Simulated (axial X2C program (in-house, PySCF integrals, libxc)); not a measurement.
# Curves of FlC⁺ by EOM-EA-CCSD

Computed with an in-house all-electron X2C program for linear molecules (integrals from PySCF): two-component X2C with atomic mean-field Coulomb and Gaunt terms, Gaussian nuclei, basis Fl dyall-acv3z, C dyall-av3z with contracted cores.

Energies in eV from the lowest point of the lowest state; states are followed by energy order within each Ω. Reference: FlC²⁺, 16 electrons correlated in 92 virtual spinors with an MP2 remainder; levels at this size can be off by some tenths of an eV. Masses 289.000 and 12.000 u.

```json
{"R (Å)": "2.099", "(1)Ω=3/2": "0.0613", "(1)Ω=1/2": "0.3653", "(2)Ω=1/2": "2.4958"}
{"R (Å)": "2.190", "(1)Ω=3/2": "0.0000", "(1)Ω=1/2": "0.2210", "(2)Ω=1/2": "2.0244"}
{"R (Å)": "2.281", "(1)Ω=3/2": "0.0124", "(1)Ω=1/2": "0.1678", "(2)Ω=1/2": "1.6592"}
{"R (Å)": "2.384", "(1)Ω=3/2": "0.0860", "(1)Ω=1/2": "0.1816", "(2)Ω=1/2": "1.3550"}
{"R (Å)": "2.486", "(1)Ω=3/2": "0.2001", "(1)Ω=1/2": "0.2445", "(2)Ω=1/2": "1.1435"}
{"R (Å)": "2.623", "(1)Ω=3/2": "0.3858", "(1)Ω=1/2": "0.3642", "(2)Ω=1/2": "0.9799"}
```

Fit the curves (1)Ω=3/2 near their minima.

At EOM-EA-CCSD from FlC²⁺ (the fit fixes ωe to about one per cent; ωe of higher roots by this method can be off by ten per cent):

```csv
state,Te (cm⁻¹),Re (Å),ωe (cm⁻¹)
(1)Ω=3/2,0,2.216,431.8
```

No minimum in range: (2)Ω=1/2; the order of states may turn beyond it. T1 of the reference reaches 0.030 (Lee–Taylor). Curves followed by order can swap character. Number of frozen shells: Fl 6 s, 5 p, 3 d, 2 f; C 1 s. Roots with under 60 % one-particle weight at any point are counted in the labels but not shown, and the list ends where the roots sought for some Ω run out; states that need a further excitation are missing and may lie low or lowest. Curves with a minimum but no constants failed the fit check.

Timing: 7 timed runs behind this (inputs of 2 atoms) needed 49 s to 7.5 min of wall time each (median 52 s), on one thread of Arm Neoverse N1. The hosts were shared, so the times are rough.
